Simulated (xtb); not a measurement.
xtb input (GFN2-xTB) for linear InF₂⁺ as a triplet, an excited state (the ground state is a closed-shell singlet). It is a single point at a B3LYP-D3(BJ)/def2-TZVP geometry, not relaxed at this level:

```bash
xtb mol.xyz --gfn 2 --sp --chrg 1 --uhf 2
```
mol.xyz:
```
3

In     0.00000000     0.00000000     0.00000000
F     -0.00000000    -0.00000000    -1.85519970
F      0.00000000     0.00000000     1.85519970
```

End of the output:

```
         :::::::::::::::::::::::::::::::::::::::::::::::::::::
         ::                     SUMMARY                     ::
         :::::::::::::::::::::::::::::::::::::::::::::::::::::
         :: total energy             -10.076572651622 Eh    ::
         :: gradient norm              0.092472276497 Eh/a0 ::
         :: HOMO-LUMO gap              8.306060837571 eV    ::
         ::.................................................::
         :: SCC energy               -10.084867838597 Eh    ::
         :: -> isotropic ES            0.155538621276 Eh    ::
         :: -> anisotropic ES          0.000783629154 Eh    ::
         :: -> anisotropic XC         -0.001526888693 Eh    ::
         :: -> dispersion             -0.000704684388 Eh    ::
         :: repulsion energy           0.008295186975 Eh    ::
         :: add. restraining           0.000000000000 Eh    ::
         :: total charge               1.000000000005 e     ::
         :::::::::::::::::::::::::::::::::::::::::::::::::::::

           -------------------------------------------------
          |                Property Printout                |
           -------------------------------------------------

    * Orbital Energies and Occupations

         #    Occupation            Energy/Eh            Energy/eV
      -------------------------------------------------------------
         1        2.0000           -1.1268667             -30.6636
         2        2.0000           -1.1136673             -30.3044
         3        2.0000           -0.8866012             -24.1256
         4        1.9619           -0.8290345             -22.5592
         5        1.7756           -0.8271447             -22.5078
         6        1.7756           -0.8271447             -22.5078
         7        1.7434           -0.8269772             -22.5032
         8        1.7434           -0.8269772             -22.5032
         9        1.0000           -0.7305503             -19.8793 (HOMO)
        10                         -0.4253082             -11.5732 (LUMO)
        11                         -0.4253082             -11.5732
Note: The following floating-point exceptions are signalling: IEEE_DENORMAL
normal termination of xtb
        12                         -0.3337927              -9.0830
        13                         -0.3337927              -9.0830
        14                         -0.2774296              -7.5492
        15                         -0.2774296              -7.5492
        16                          0.1419779               3.8634
        17                          0.1453775               3.9559
      -------------------------------------------------------------
                  HL-Gap            0.3052421 Eh            8.3061 eV
             Fermi-level           -0.7019478 Eh          -19.1010 eV

     #   Z          covCN         q      C6AA      α(0)
     1  49 In       1.381     0.858   382.639    47.014
     2   9 F        0.691     0.071     8.793     3.501
     3   9 F        0.691     0.071     8.793     3.501

 Mol. C6AA /au·bohr⁶  :        614.177270
 Mol. C8AA /au·bohr⁸  :      67062.511204
 Mol. α(0) /au        :         54.015638

Wiberg/Mayer (AO) data.
largest (>0.10) Wiberg bond orders for each atom

 ---------------------------------------------------------------------------
     #   Z sym  total        # sym  WBO       # sym  WBO       # sym  WBO
 ---------------------------------------------------------------------------
     1  49 In   1.565 --     3 F    0.782     2 F    0.782
     2   9 F    0.893 --     1 In   0.782     3 F    0.111
     3   9 F    0.893 --     1 In   0.782     2 F    0.111
 ---------------------------------------------------------------------------

Topologies differ in total number of bonds
Writing topology from bond orders to xtbtopo.mol

molecular dipole:
                 x           y           z       tot (Debye)
 q only:        0.000       0.000      -0.000
   full:        0.000      -0.000      -0.000       0.000
molecular quadrupole (traceless):
                xx          xy          yy          xz          yz          zz
 q only:       -0.874       0.000      -0.874       0.000       0.000       1.748
  q+dip:       -0.261       0.000      -0.261       0.000      -0.000       0.522
   full:        1.131      -0.000       1.131       0.000       0.000      -2.263

           -------------------------------------------------
          | TOTAL ENERGY              -10.076572651622 Eh   |
          | GRADIENT NORM               0.092472276497 Eh/α |
          | HOMO-LUMO GAP               8.306060837571 eV   |
           -------------------------------------------------

------------------------------------------------------------------------
------------------------------------------------------------------------
 total:
 SCF:
```
